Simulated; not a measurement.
Values are calculated unless marked as measured or tabulated.
Bh III, configuration [Rn] 5f14 6d3 7s1 6f1 (not the ground configuration).

Level of theory: scalar-relativistic Kohn-Sham, r2SCAN, spin-polarised, spherical densities, finite nucleus; open shells are filled with parallel spins first (spin-orbit coupling, left out, can overturn this in heavy ions); meta-GGA in the generalised Kohn-Sham scheme; Fermi nuclear charge, rms radius 5.97 fm (estimated from 0.836 A^(1/3) + 0.57 fm) (a radial shooting solver on a logarithmic mesh with Libxc functionals).

Energy parts (eV):
part                       energy
total                 -1128822.48
kinetic                1439861.91
electron-nucleus      -2957368.86
Hartree                 405670.41
exchange-correlation    -16985.94

Orbitals (lengths in bohr, moments of r in powers of bohr; r(max) is where P^2 peaks; r(90%) holds 90 % of the orbital's charge):
orbital  occ.  eigenvalue (eV)       <r^4>    r(max)  r(90%)   <1/r>
1s up       1        -170062.2   8.311e-08  0.005937  0.0202   166.9
1s down     1        -170062.2   8.311e-08  0.005937  0.0202   166.9
2s up       1        -33919.34  0.00001044   0.03746  0.0707   39.44
2s down     1        -33919.20  0.00001044   0.03746  0.0707   39.44
2p up       3        -26290.42  0.00001161   0.03389  0.0725   29.47
2p down     3        -26290.30  0.00001161   0.03389  0.0725   29.47
3s up       1        -9004.257   0.0003685    0.1076   0.172   14.23
3s down     1        -9004.236   0.0003685    0.1076   0.172   14.23
3p up       3        -6948.705   0.0005120    0.1146   0.187   11.51
3p down     3        -6948.680   0.0005120    0.1146   0.187   11.51
3d up       5        -5572.005   0.0004085   0.09472   0.177   10.43
3d down     5        -5571.924   0.0004085   0.09472   0.177   10.43
4s up       1        -2526.193    0.006953    0.2385   0.355   6.227
4s down     1        -2526.091    0.006953    0.2385   0.355   6.227
4p up       3        -1858.201     0.01072    0.2629   0.397   5.200
4p down     3        -1858.123     0.01072    0.2629   0.397   5.200
4d up       5        -1331.212     0.01310    0.2655   0.419   4.666
4d down     5        -1331.108     0.01310    0.2655   0.419   4.666
4f up       7        -823.9862     0.01242    0.2254   0.415   4.312
4f down     7        -823.8802     0.01242    0.2254   0.415   4.312
5s up       1        -639.3841      0.1069    0.4802   0.701   2.908
5s down     1        -639.0941      0.1070    0.4802   0.701   2.908
5p up       3        -422.0730      0.1881    0.5435   0.808   2.425
5p down     3        -421.8386      0.1882    0.5436   0.808   2.424
5d up       5        -234.5893      0.3387    0.6001   0.938   2.060
5d down     5        -234.3807      0.3379    0.6002   0.938   2.060
6s up       1        -124.5206       2.212    0.9785    1.50   1.277
6s down     1        -123.6380       2.127    0.9762    1.48   1.287
6p up       3         -70.2815       5.673     1.190    1.90  0.9817
6p down     3         -68.0959       5.202     1.180    1.86   1.002
5f up       7         -62.1008       1.191    0.6848    1.28   1.576
5f down     7         -61.5825       1.119    0.6843    1.26   1.585
6d up       3         -27.8389       25.75     1.591    2.79  0.6730
7s up       1         -27.7767       63.41     2.236    3.47  0.5226
6d down     0         -23.7402       24.65     1.545    2.75  0.6930
7s down     0         -22.7691       71.39     2.247    3.58  0.5099
7p up       0         -16.5814       207.7     2.941    4.69  0.3878
7d up       0          -8.4896        1242     4.707    7.34  0.2416
6f up       1          -6.5538        1278     4.285    7.50  0.2435

The highest occupied level is 6f up at -6.554 eV. The configuration is held as typed, so some empty levels lie below it. Spin moment in Bohr magnetons: 5.

The calculation behind this took 0.88 s on one thread (processor not recorded).
